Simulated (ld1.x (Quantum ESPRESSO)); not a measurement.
PBE TM dataset for B, scalar-relativistic all-electron reference.

boron (B), norm-conserving Troullier–Martins (Kleinman–Bylander form), made with ld1.x (Quantum ESPRESSO) 7.5 (PBE, scalar-relativistic). Core [He], reference 2s1 2p0 (charge +2). Waves: 2s (bound): rc 1.20 bohr; 2p (bound, empty): rc 3.00 bohr. Local part: all-electron potential smoothed inside 1.30 bohr (lloc = -1). Core correction: none.

Results:

```json
{"Cutoffs needed": "21 Ry and 50 Ry (the cutoffs (Ry, on a coarse ladder) from which the occupation-weighted sum of valence levels, in a spherical-Bessel basis at the reference potential, stays within 10 and 1 mRy of its value at 400 Ry)", "Ghost test": "no extra level below or beside the all-electron valence levels (s, p, d, f tested) (spherical-Bessel basis up to 400 Ry, 20 bohr box)", "Largest excitation error": "+729 meV (all-electron minus pseudo) for 2s0 2p3, out of 7 test configurations"}
```

Generation and tests took about 0.9 s on one core of a shared server CPU.
